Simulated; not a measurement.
Kinetic energies: the exact non-interacting value of the Kohn-Sham orbitals and orbital-free approximations, as 100 (|E| - |E exact|)/|E exact|, negative where the magnitude is too small. Species: Kr [Kr]; Ac2+ [Rn] 7s1; Br5+ [Ar] 3d10 4s2. Calculated with a radial shooting solver on a logarithmic mesh with Libxc functionals: non-relativistic Kohn-Sham, LDA (Slater exchange, Perdew-Wang correlation), spin-polarised, spherical densities, point nucleus. Every spin shell is full or empty, so the densities are truly spherical. Functionals are evaluated on that one density, not self-consistently.

\begin{tabular}{lrrr}
functional & Kr & Ac2+ & Br5+ \\ \hline
exact (hartree) & 2747.81 & 23709.0 & 2562.08 \\
Thomas-Fermi & -5.88 & -4.45 & -5.97 \\
von Weizsacker & -53.72 & -65.87 & -53.07 \\
TF + vW & +40.40 & +29.69 & +40.96 \\
TF + vW/9 & -0.73 & -0.65 & -0.76 \\
TF + vW/5 & +3.38 & +2.38 & +3.42 \\
LC94 & +0.03 & +0.04 & 0.00 \\
APBEK & +0.10 & +0.06 & +0.08 \\
revAPBEK & +0.32 & +0.19 & +0.30 \\
Perdew 92 & -0.72 & -0.65 & -0.75 \\
Thakkar & -0.49 & -0.80 & -0.50 \\
Pearson & -1.07 & -0.79 & -1.12 \\
LKT & +21.72 & +15.28 & +22.10 \\
PG1 & +17.15 & +11.90 & +17.47 \\
DePristo-Kress & -0.09 & -0.19 & -0.11 \\
Ernzerhof & -0.40 & -0.46 & -0.40 \\
\end{tabular}

Timing: 3 timed runs behind this needed 0.2 to 0.38 s of wall time each, on one thread (processor not recorded).
